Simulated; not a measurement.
Reactions of CH$_{7}$BOSi (`BC[SiH2]O`).

Computed with an electronic-structure code on PBE0-D4/def2-TZVP structures; ΔE is electronic, products minus reactants. CBS: MP2 limit from def2 TZ/QZ plus the TZ coupled-cluster correction, frozen cores. This one scheme is used for every species. For Ga outer-core shells are correlated without core-valence functions, which leaves a few kJ/mol of doubt a bond. Scalar relativity is left out up to krypton. One conformer a species, not always the lowest.

```json
{"reaction": "`BC[SiH2]O` + `[NH2][ZnH]` → `O[SiH2][NH][ZnH]` + `BC`", "MP2/CBS(def2) (eV)": "-0.75"}
{"reaction": "`BC[SiH2]O` + H₂S → `BC[SiH2]S` + H₂O", "MP2/CBS(def2) (eV)": "0.26"}
{"reaction": "`BC[SiH2]O` + `NC=O` → `O=CN[SiH2]O` + `BC`", "MP2/CBS(def2) (eV)": "-0.61"}
{"reaction": "`BC[SiH2]O` + `O[SiH](O)O` → `O[SiH2]O[SiH](O)O` + `BC`", "MP2/CBS(def2) (eV)": "-1.19"}
{"reaction": "`BC[SiH2]O` + `BNC` → `BCN(B)C` + `O[SiH3]`", "MP2/CBS(def2) (eV)": "0.99"}
{"reaction": "`BC[SiH2]O` + `O[Si](O)(O)O` → `O[SiH2]O[Si](O)(O)O` + `BC`", "MP2/CBS(def2) (eV)": "-1.20"}
{"reaction": "`BC[SiH2]O` + `[SiH3][GaH][SH]` → `B[S][GaH][SiH3]` + `C[SiH2]O`", "MP2/CBS(def2) (eV)": "-0.71"}
{"reaction": "`BC[SiH2]O` + `[OH][AlH][Cl]` → `BC[O][AlH][Cl]` + `O[SiH3]`", "MP2/CBS(def2) (eV)": "1.40"}
{"reaction": "`BC[SiH2]O` + `C[Si](N)(O)F` → `BN[Si](C)(O)F` + `C[SiH2]O`", "MP2/CBS(def2) (eV)": "-1.22"}
{"reaction": "`BC[SiH2]O` + CH₃OH → `BOC` + `C[SiH2]O`", "MP2/CBS(def2) (eV)": "-1.37"}
```

(1) Give the CCSD(T)/CBS values in the same order. (Estimate.)

Largest T1 diagnostic: 0.016, for `[NH2][ZnH]`.

Answers

(1) The calculation gave: -0.76, 0.30, -0.61, -1.19, 0.96, -1.21, -0.68, 1.31, -1.23, -1.37 eV.

Wall times of runs on species here (3 to 14 atoms): PBE0-D4/def2-TZVP relaxation (25 runs), 0.6 s to 4.3 min each on 2 to 4 threads, plus one NVIDIA H100 GPU for 4 of the runs; PBE0-D4/def2-TZVP vibrational analysis (18 runs), 0.8 s to 4.1 min each on 2 to 4 threads, plus one NVIDIA H100 GPU for one of the runs. They ran on various AMD EPYC, Arm Neoverse and Intel Xeon processors (where recorded). Some hosts and some GPUs were shared with other jobs. The program was a development build.
